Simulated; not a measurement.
The gradient vanishes at this geometry of C2H5S (charge +1) (point group Cs).

```xyz
8

C      0.3047    -0.1059     0.3135
C     -0.9408     0.2506    -0.3526
S      1.7231    -0.3174    -0.5061
H      0.3056    -0.2404     1.4012
H     -0.8688     0.3680    -1.4396
H     -1.7061    -0.5088    -0.0925
H     -1.3331     1.1772     0.1138
H      2.5152    -0.6234     0.5622
```
Charge +1, spin multiplicity 1.

Problem. Minimum or saddle, according to PBE/def2-TZVP, restricted?

Solution. Minimum. Modes (cm⁻¹): 197, 339, 517, 810, 858, 926, 968, 1034, 1184, 1279, 1320, 1363, 1438, 2553, 2923, 2954, 3082, 3098.
